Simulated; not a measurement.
**CH3AlClI (SMILES [CH3][Al]([Cl])[I]): methods side by side**

The species is CH3AlClI (7 atoms), meant as a singlet with charge 0. SMILES: `[CH3][Al]([Cl])[I]`. The coordinates come from a PBE0-D4/def2-TZVP relaxation.

Each level gives the vertical ionisation energy (to the doublet cation) (eV). The values are calculated.

| level | kind | program | value (eV) | less CCSD(T)/def2-SVP |
| --- | --- | --- | --- | --- |
| BLYP/def2-SVP (core potential) | GGA | unnamed code | 9.43 | -0.31 |
| PBE/def2-SVP (core potential) | GGA | unnamed code | 9.63 | -0.11 |
| revPBE/def2-SVP (core potential) | GGA | unnamed code | 9.58 | -0.16 |
| r2SCAN/def2-SVP (core potential) | meta-GGA | unnamed code | 9.87 | +0.13 |
| PBE0/def2-SVP (core potential) | global hybrid | unnamed code | 9.95 | +0.21 |
| MP2/def2-SVP (core potential) | perturbation theory | unnamed code | 9.87 | +0.13 |
| CCSD(T)/def2-SVP (core potential) | coupled cluster or CI | unnamed code | 9.74 | 0.00 |
| CCSD/def2-SVP (core potential) | coupled cluster or CI | unnamed code | 9.75 | +0.01 |

CCSD(T)/def2-SVP (core potential) is the highest level here, not the true value. Spin-orbit coupling is left out. The values span 9.43 to 9.95 eV. In the correlated wave-function rows the outer d shell of I is correlated, in sets not made for it.

Cost: 16 timed runs behind this (inputs of 7 atoms) took 4.5 s to 2.5 min of wall time each (median 25 s), on one thread of Arm Neoverse V1. Launch command of the longest: `dft run job.yaml --threads 1 --pin off --max-ram 2610MiB --events-out events.jsonl --progress --plain --runs-dir runs`. The hosts were shared with other jobs. The program was a development build.
